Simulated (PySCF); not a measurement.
## Structure revision by computed shifts

A compound C$_{9}$H$_{8}$O gives the data below (simulated from a calculation) and was assigned the structure `C#C/C=C\C(C=C)=C/C=O`.

13C{1H} NMR (computed): δ 196.5 (CH), 159.5 (CH), 139.5 (C), 137.7 (CH), 135.2 (CH, 2C), 134.8 (CH, 2C), 133.8 (CH).

1H NMR (300 MHz, computed): δ 9.98 (d, 1H), 7.97 (d, 2H), 7.77 (m, 2H), 7.74 (m, 1H), 7.25 (d, 1H), 6.99 (m, 1H).

Fast rotation and ring inversion assumed for equivalent nuclei, no solvent, one conformer, relativity neglected. GFN2-xTB structure; GIAO PBE0/pcSseg-1 shieldings; PySCF.

Shifts are taken against calculated references (same method and geometry level): 1H (31.72 ppm), 13C (186.93 ppm) against TMS.

(1) Compare with the shifts computed for the proposed structure, pairing carbons in order of shift.

(2) Which isomer fits?

Answers

(1) Numbering as in the mapped SMILES `[CH:1]#[C:2]/[CH:3]=[CH:4]\[C:5]([CH:6]=[CH2:7])=[CH:8]/[CH:9]=[O:10]` (H(Xn): hydrogen on atom n).

```
atom  computed for proposal  given list  difference
  C9                  197.3       196.5        +0.8
  C5                  157.4       159.5        -2.1
  C6                  147.3       139.5        +7.8
  C4                  143.1       137.7        +5.4
  C8                  139.6       135.2        +4.4
  C7                  129.1       135.2        -6.1
  C3                  127.2       134.8        -7.6
  C1                  100.0       134.8       -34.8
  C2                   84.4       133.8       -49.4
```

The rms difference is 20.7 ppm and the largest -49.4 ppm at C2 (alkyne carbon). The proposal also would give 9 carbon signals, not 7. The carbon types in order of shift don't match either: CH, C, CH, CH, CH, CH2, CH, CH, C for the proposal against CH, CH, C, CH, CH, CH, CH, CH, CH in the data. The proposal doesn't fit.

(2) trans-cinnamaldehyde (SMILES C(=C\C=O)/c1ccccc1).

1. Carbon types of the structure: 1 × C, 8 × CH, which accounts for all hydrogens.
2. δC 196.5: aldehyde carbonyl carbon; the double bond to the heteroatom, with no lone-pair donor beside it, deshields it most.
3. δC 159.5: β carbon of a C=C–C=O unit; conjugation with the carbonyl draws π density from the β position.
4. δC 137.7, 135.2, 134.8: aromatic CH; the aromatic region.
5. δH 9.98: hydrogen on an aldehyde carbonyl carbon; deshielded by the polar, anisotropic C=O bond.

Other isomers checked: C#Cc1cccc(OC)c1 (rms 37.4 ppm).

The shifts were computed for this structure.

Shifts are as computed. Against solution values, carbons near 30 ppm lie about +3 ppm off and those near 130 ppm about +5 ppm. Of 1211 compounds with measured shifts, 218 miss one by over three times the rms of a fit or turn the order of signals round; such compounds aren't used in these exercises. No couplings were computed; multiplicities are counted from neighbouring protons, with m where these are inequivalent, close in shift, in a saturated or five-membered ring or joined by F or P, and br s for small geminal =CH2 splittings.

Timing: 3 timed runs behind this (PBE0/pcSseg-1 NMR shielding; inputs of 18 atoms) took 80 s to 2.4 min of wall time each, on one thread of Intel Xeon at 2.5 GHz (where recorded). Some hosts were shared with other jobs.
